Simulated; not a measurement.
Reaction (ligand exchange at the In–N bond): `CC(C)(C)[NH][InH2]` + `[NH2][GaH][OH]` → `[OH][GaH][NH][InH2]` + `CC(C)(C)N`

Isolated molecules relaxed with PBE0-D4/def2-TZVP; ΔE leaves out vibrations. CCSD(T)/CBS adds triple-zeta CCSD(T) − MP2 to the extrapolated MP2 energy (def2 sets, frozen cores). Functionals use def2-TZVPP. B3LYP here is the variant with VWN-RPA as its local correlation; programs differ in this. Elements past krypton have def2 core potentials. For Ga, In outer-core shells are correlated without core-valence functions, which leaves a few kJ/mol of doubt a bond. Scalar relativity is left out up to krypton. One conformer a species, not always the lowest.

`CC(C)(C)[NH][InH2]`:

```xyz
18

C    -1.381   -0.585   -0.954
C    -0.304   -0.237    0.075
C    -0.843   -0.512    1.481
C     0.922   -1.102   -0.170
N     0.053    1.167   -0.045
In    1.770    2.134   -0.461
H    -1.688   -1.631   -0.875
H    -1.010   -0.406   -1.966
H    -2.269    0.038   -0.805
H    -0.083   -0.281    2.230
H    -1.143   -1.557    1.597
H    -1.718    0.113    1.684
H     1.709   -0.882    0.557
H     0.668   -2.160   -0.081
H     1.327   -0.935   -1.171
H    -0.751    1.759    0.116
H     1.543    3.835   -0.460
H     3.196    1.240   -0.753
```

`[NH2][GaH][OH]`:

Cartesian coordinates in Å:
```
N -0.373 -1.141 0.168
Ga -0.134 0.507 -0.550
O 0.908 1.658 0.338
H 0.037 -1.457 1.030
H -0.940 -1.851 -0.260
H -0.776 0.971 -1.879
H 1.277 1.313 1.153
```

`[OH][GaH][NH][InH2]`:

```xyz
9

O     2.758    0.090    0.190
Ga    1.112    0.409   -0.446
N    -0.215   -0.385    0.511
In   -2.224   -0.343    0.228
H     3.458    0.508   -0.315
H     0.880    1.291   -1.708
H     0.112   -0.924    1.303
H    -3.155   -1.228    1.362
H    -2.726    0.582   -1.124
```

`CC(C)(C)N`:

```xyz
16

C    -0.984    1.146    0.032
C    -0.092   -0.088    0.038
C     0.752   -0.113    1.306
C     0.820   -0.072   -1.190
N    -0.966   -1.262    0.070
H    -1.638    1.145    0.906
H    -1.613    1.166   -0.863
H    -0.387    2.061    0.040
H     1.383   -1.006    1.334
H     0.110   -0.123    2.188
H     1.408    0.760    1.357
H     1.460   -0.959   -1.206
H     1.468    0.809   -1.202
H     0.228   -0.066   -2.110
H    -0.408   -2.109    0.065
H    -1.541   -1.288   -0.765
```

Problem. Is it downhill or uphill in electronic energy at CCSD(T)/CBS, and by how much? (Estimate.)

Solution. The program gave: Downhill: ΔE = -11.3 kJ/mol.

Problem. What do these levels give: BLYP-D4, ωB97X-V, B3LYP, r2SCAN0, HF/def2-TZVPP, HF/def2-QZVPP? (Best estimate.)

Solution. The calculation gave: BLYP-D4 -8.9, ωB97X-V -13.0, B3LYP -17.1, r2SCAN0 -15.6, HF/def2-TZVPP -23.4, HF/def2-QZVPP -23.3 kJ/mol.

Largest T1 diagnostic among the species: 0.016.

The D4 term adds +6.1 kJ/mol with B3LYP and +3.6 kJ/mol with PBE0; it sums over pairs of atoms, weighted by their polarisabilities, and B3LYP, whose exchange is more repulsive, gets the larger term. In def2-TZVPP, CCSD(T) changes the Hartree–Fock value by +9.7 kJ/mol (the triples alone add +1.4 kJ/mol) and MP2 changes it by +10.0 kJ/mol. Leaving LDA and LC-ωPBE aside and taking each functional with its dispersion term where it has one, the values, not all of them listed here, spread over 7.0 kJ/mol, from B2PLYP to BLYP-D4. LDA lies +9.1 kJ/mol from PBE without D4.

Wall-clock times of runs on species here (7 to 18 atoms): BLYP-D4/def2-TZVPP single point (4 runs), 1.2 to 4.3 s each on 2 to 4 threads, plus one NVIDIA H100 GPU for one of the runs; LC-wPBE/def2-TZVPP single point (2 runs), 3.8 to 4.8 s each on 2 to 4 threads, plus one NVIDIA H100 GPU for one of the runs; wB97X-V/def2-TZVPP single point (4 runs), 4.2 to 13 s each on 2 to 4 threads, plus one NVIDIA H100 GPU for one of the runs; MP2/def2-QZVPP single point (4 runs), 7 to 42 s each on 2 to 4 threads, plus one NVIDIA H100 GPU for one of the runs; CCSD(T)/def2-TZVPP single point (4 runs), 15 s to 10 min each on 2 to 4 threads, plus one NVIDIA H100 GPU for one of the runs; PBE0-D4/def2-TZVP vibrational analysis (3 runs), 56 s to 5.1 min each on 2 to 4 threads. The processor was Arm Neoverse V1 (where recorded). Some hosts and some GPUs were shared, and the program was a development build.
